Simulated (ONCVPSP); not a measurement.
# plutonium (Pu): excitation energies, all-electron against ONCV

ONCVPSP 4.0.1 input, shortened (lines: element, Z, core and valence counts, functional; n l f; lmax; l rc ep ncon nbas qcut; lloc lpopt rc5 dvloc0; l nproj debl; icmod fcfact rcfact), PBE, scalar-relativistic:

```
  Pu 94.00   13    5        4      upf
    1    0    2.00
    2    0    2.00
    2    1    6.00
    3    0    2.00
    3    1    6.00
    3    2   10.00
    4    0    2.00
    4    1    6.00
    4    2   10.00
    4    3   14.00
    5    0    2.00
    5    1    6.00
    5    2   10.00
    5    3    6.00
    6    0    2.00
    6    1    6.00
    7    0    1.00
    7    1    1.00
    3
    0    2.50    0.00    4    7    5.30
    1    2.48    0.00    4    8    4.40
    2    2.50    0.13    3    7    4.10
    3    1.30    0.00    3    8    7.60
    4    5    0.90    0.00
    0    3    3.10
    1    2    2.40
    2    1    0.60
    3    1    3.00
    0    0.00    0.00
```

In the d channel the program set the typed energies aside and used 0.050 Ha.

Energies are relative to the spin-unpolarised reference configuration 5f6 6s2 6p6 7s1 7p1; without spin polarisation the order of configurations can differ from experiment.

```csv
valence configuration,charge,ΔE all-electron (eV),error AE − PS (meV)
5f6 6s2 6p6 7s2 7p0,0,-3.006,+2.1
5f6 6s2 6p6 7s1 7p0,+1,3.323,-2.5
5f6 6s2 6p6 7s0 7p0,+2,15.043,-9.6
5f5 6s2 6p6 7s2 7p0,+1,4.158,+64
```

Levels in the configuration 5f6 6s2 6p6 7s2 7p0:

```json
{"level": "5f", "all-electron (eV)": "-1.972", "pseudo (eV)": "-1.986"}
{"level": "6s", "all-electron (eV)": "-49.015", "pseudo (eV)": "-49.025"}
{"level": "6p", "all-electron (eV)": "-22.381", "pseudo (eV)": "-22.389"}
{"level": "7s", "all-electron (eV)": "-3.852", "pseudo (eV)": "-3.853"}
```

Note: ghosts flagged at negative energy: s at -375.9 eV, p at -235.8 eV, d at -112.5 eV; GHOST(+) flagged for s at 189.1 eV. A true bound ghost makes a file unfit for plane-wave use.

Timing: the ONCVPSP run behind this took 7.9 s of wall time on one thread (processor not recorded).
